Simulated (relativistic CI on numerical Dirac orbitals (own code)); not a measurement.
**One change at a time: Bh LXV**

Base calculation: Dirac-Coulomb-Breit CI, KLI orbitals optimised for each configuration, a model potential for QED, unscaled Slater integrals.

CI space (outside the closed core [Ar] 3d10): 4s2.4p6.4d7, 4s2.4p6.4d6.4f, 4s2.4p5.4d8, 4s2.4p5.4d7.4f, 4s.4p6.4d8, 4s.4p6.4d7.4f, 4s2.4p6.4d6.5s, 4s2.4p6.4d5.4f.5s, 4s2.4p6.4d6.5p, 4s2.4p5.4d7.5s, 4s2.4p6.4d6.5f, 4s2.4p6.4d5.5s.5p, 4p6.4d8.4f, 4s2.4p6.4d6.6s, 4s.4p6.4d7.5s, 4p6.4d9, 4p5.4d10, 4p5.4d9.4f, 4s2.4p6.4d5.5s2, 4s2.4p6.4d4.4f.5s2, 4s2.4p5.4d5.4f.5s2, 4s.4p6.4d5.4f.5s2, 4p6.4d8.5s, 4p5.4d9.5s, 4p5.4d8.4f.5s, 4p6.4d7.5s2, 4p6.4d6.4f.5s2, 4p5.4d8.5s2, 4p5.4d7.4f.5s2. Double excitations out of closed p, d and f shells are left out; levels of such configurations are missing from the list, as are those of other unlisted configurations, and high levels can miss mixing partners.

Variants: (1) QED terms removed; (2) only the first 3 configurations. Shifts of the energy above 4s2.4p6.4d7 4F_9/2, in eV, for the lowest level and the first level of each name with at least 55 % of one term (blank where a level changes its place among those of its configuration and J or its character, or is not in the variant):

```csv
Level,Base,Δ(1),Δ(2)
4s2.4p6.4d7 4F_9/2,0.000,0.000,0.000
4s2.4p6.4d7 4F_7/2,119.842,-0.234,-0.385
4s2.4p6.4d7 4P_5/2,128.446,-0.234,-0.515
4s2.4p6.4d7 2H_11/2,129.961,-0.233,-0.014
4s2.4p6.4d7 2F_7/2,135.497,-0.234,-0.364
4s2.4p6.4d7 2D_3/2,151.641,-0.235,-1.319
4s2.4p6.4d7 4F_5/2,244.618,-0.467,-0.874
4s2.4p5.4d8 4G°_11/2,432.039,+1.025,-4.122
```

At this charge energies of transitions that change n are usually good to better than 1 %, and those within a shell (Δn = 0) to a few per cent.

Ionisation energy from the two ground configurations alone: base 4485.41 eV. The NIST ASD value (theoretical) is 4486 eV.

LS names give the leading component of a level, which can be under half, so a name can repeat, a term be missing and a line seem to break the LS rules.

Run times: 3 timed runs behind this needed 0.43 to 15 s of wall time each, on one thread of Arm Neoverse V2. The hosts were shared, so the times are rough.
